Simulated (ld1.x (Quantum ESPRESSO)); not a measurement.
## Scattering properties, TM semilocal potential for Co

- Element: cobalt
- Generator: ld1.x (Quantum ESPRESSO) 7.5
- Type: norm-conserving Troullier–Martins (semilocal form)
- Functional: BLYP
- Relativity: scalar-relativistic
- Frozen core: [Ne] 3s2
- Valence charge: 15
- Reference configuration: 3p6 3d7 4s2 4p0
- Partial waves: 4s (bound): rc 1.70 bohr; 3p (bound): rc 1.00 bohr; 3d (bound): rc 1.20 bohr
- Local potential: the d channel
- Core correction: a·sin(br)/r model core, default radius (core density twice the valence density)

The phase is arctan(r·u′/u) with u = r·R(r), unwrapped; energies in Ry, scanned from -7 to 5 Ry. A pole is an energy at which the radial function vanishes at the test radius. The pseudo phase is shifted by a multiple of π to meet the all-electron one at the reference energy, and phase errors are pseudo minus all-electron; the curves can meet again beyond the range given. Levels narrower than the energy grid can be missing from the lists of poles.

```
channel  radius (bohr)  reference energy (Ry)  poles, all-electron  poles, pseudo  unbroken range about the reference energy with phases within 0.05 rad  phase error 1 Ry above the reference energy (rad)
      s           1.84                  -0.40                 none           3.56                                                            -6.7 to 0.6                                             -0.050
      p           1.84                  -4.81                -4.63          -4.63                                                        the whole range                                             -0.000
      d           1.84                  -0.60                -0.08          -0.08                                                              below 2.7                                             +0.004
```

Phases in the s channel:

```tsv
E (Ry)	all-electron	pseudo
-7.00	1.419	1.344
-6.48	1.377	1.334
-5.96	1.353	1.322
-5.44	1.334	1.309
-4.92	1.314	1.293
-4.40	1.293	1.274
-3.88	1.269	1.252
-3.36	1.240	1.225
-2.84	1.203	1.190
-2.32	1.156	1.145
-1.80	1.092	1.083
-1.28	0.998	0.993
-0.76	0.853	0.852
-0.24	0.610	0.610
0.28	0.197	0.178
0.80	-0.352	-0.422
1.32	-0.797	-0.899
1.84	-1.064	-1.176
2.36	-1.222	-1.341
2.88	-1.323	-1.454
3.40	-1.393	-1.545
3.92	-1.444	-1.631
4.44	-1.483	-1.732
4.96	-1.516	-1.889
```

The run behind this took 1.1 s of wall time on one thread (processor not recorded).
